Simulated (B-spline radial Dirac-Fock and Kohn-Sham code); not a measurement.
## Core and valence levels of Fr⁴⁺

System: francium as Fr⁴⁺, [Xe] 4f14 5d10 6s2 6p3; nuclear rms radius 5.6951 fm (A = 223).

Input file task.json (cfg lists n, l and occupation; rrms is the nuclear radius in fm):

```json
{"items": [{
  "Z": 87,
  "q": 4,
  "cfg": [[1, 0, 2], [2, 0, 2], [2, 1, 6], [3, 0, 2], [3, 1, 6], [3, 2, 10], [4, 0, 2], [4, 1, 6], [4, 2, 10], [4, 3, 14], [5, 0, 2], [5, 1, 6], [5, 2, 10], [6, 0, 2], [6, 1, 3]],
  "A": 223,
  "rrms": 5.6951,
  "do": ["binding"]
}]}
```

Run with: `python xray_run.py task.json out`

Model: Dirac-Fock (average of configuration) total-energy differences with a finite nucleus, the Breit interaction including its frequency dependence, and self-energy and vacuum-polarisation corrections. Program: a radial atomic solver. Correlation energy is missing from these numbers. Energies are counted from the vacuum level. Subshells whose hole state is unreliable or did not converge are left out.

All terms are in eV, carry their sign (relaxation lowers the binding energy) and add up to the binding energy; ⟨r⟩ is the mean radius of the orbital in the initial state.

```csv
subshell,−ε (Koopmans),relaxation,Gaunt,retardation,self-energy,vacuum polarisation,binding energy,⟨r⟩ (bohr)
1s,101878.0,-98.00,-437.02,41.71,-273.15,63.04,101174.6,0.015
2s,18829.3,-58.02,-51.43,3.88,-43.00,9.48,18690.2,0.061
2p1/2,18094.4,-63.50,-87.42,8.72,-2.64,0.88,17950.5,0.050
2p3/2,15181.4,-58.37,-56.90,13.12,-3.78,-0.30,15075.2,0.060
3s,4753.1,-31.83,-9.80,0.70,-10.06,2.19,4704.3,0.160
3p1/2,4421.3,-33.32,-16.91,1.41,-0.85,0.22,4371.9,0.151
3p3/2,3752.8,-30.48,-10.55,2.58,-0.97,-0.09,3713.3,0.168
3d3/2,3221.8,-33.96,-7.47,0.70,0.69,-0.10,3181.6,0.145
3d5/2,3083.6,-33.01,-5.16,0.77,0.33,-0.10,3046.4,0.151
4s,1223.5,-13.28,-2.09,0.15,-2.59,0.57,1206.2,0.350
4p1/2,1075.7,-13.44,-3.74,0.30,-0.16,0.05,1058.7,0.350
4p3/2,904.4,-11.87,-2.07,0.59,-0.19,-0.03,890.8,0.383
4d3/2,665.6,-11.98,-1.07,0.08,0.21,-0.03,652.8,0.384
4d5/2,633.4,-11.52,-0.54,0.10,0.12,-0.03,621.6,0.395
4f5/2,319.8,-11.98,0.23,-0.09,0.17,-0.02,308.1,0.393
4f7/2,312.0,-11.74,0.46,-0.09,0.14,-0.02,300.8,0.399
5s,290.5,-3.87,-0.37,0.02,-0.57,0.13,285.8,0.756
5p3/2,197.1,-3.07,-0.31,0.11,-0.01,-0.01,193.8,0.873
5d3/2,112.0,-2.46,-0.05,0.00,0.06,-0.01,109.5,1.006
5d5/2,106.7,-2.30,0.03,0.00,0.04,-0.01,104.5,1.037
6s,71.92,-0.51,-0.06,0.00,-0.11,0.02,71.27,1.708
6p,52.60,-0.33,-0.06,0.01,0.00,0.00,52.22,2.075
```

For the deepest level, K (1s), the Breit terms make up -0.391 % of the binding energy, QED -0.208 % and orbital relaxation -0.097 %.

Spin-orbit splittings: 2p 2875.2 eV, 3p 658.6 eV, 3d 135.2 eV, 4p 167.9 eV, 4d 31.24 eV, 4f 7.36 eV, 5d 5.02 eV.

Going to the tabulated ground configuration of the next ion removes an electron from P2,3 (6p), computed at 52.22 eV. NIST lists 50 ± 1.9 eV as the ionisation energy of this species (theoretical), -2.22 eV from the computed value. Where a p, d or f shell is open in either ion the computed value averages over both j values and all terms, while the table refers to the lowest levels; that difference holds spin-orbit splitting (largest in heavy or highly charged ions), term energies where several electrons share open shells, and correlation, and it can reach 10 % or more.
